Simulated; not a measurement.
Results at the PBE0-D4/def2-TZVP geometry: HOMO energy (B3LYP/def2-TZVPP) -6.29 eV; HOMO–LUMO gap (PBE/def2-TZVPP) 4.00 eV; LUMO energy (ωB97M-V/def2-TZVPP) 1.59 eV.

Each molecule was computed in one conformer, which needn't be the lowest.

Which molecule gave them?
A. `C=CC(N)[SeH]`
B. `C[C@H]1O[C@@H]1[SbH2]`
C. `OC=[Se]`
D. `SS`

A. The others give `OC=[Se]`: -6.12, 2.47, 0.25; `SS`: -7.27, 4.37, 1.22; `C[C@H]1O[C@@H]1[SbH2]`: -6.86, 4.74, 1.24.

B3LYP here is the variant with VWN-RPA as its local correlation; programs differ in this.

Wall-clock times of runs on species here: PBE0-D4/def2-TZVP vibrational analysis (2 runs), 11 to 39 s each. They ran on 2 threads of Arm Neoverse V2. Shared hosts; development build.
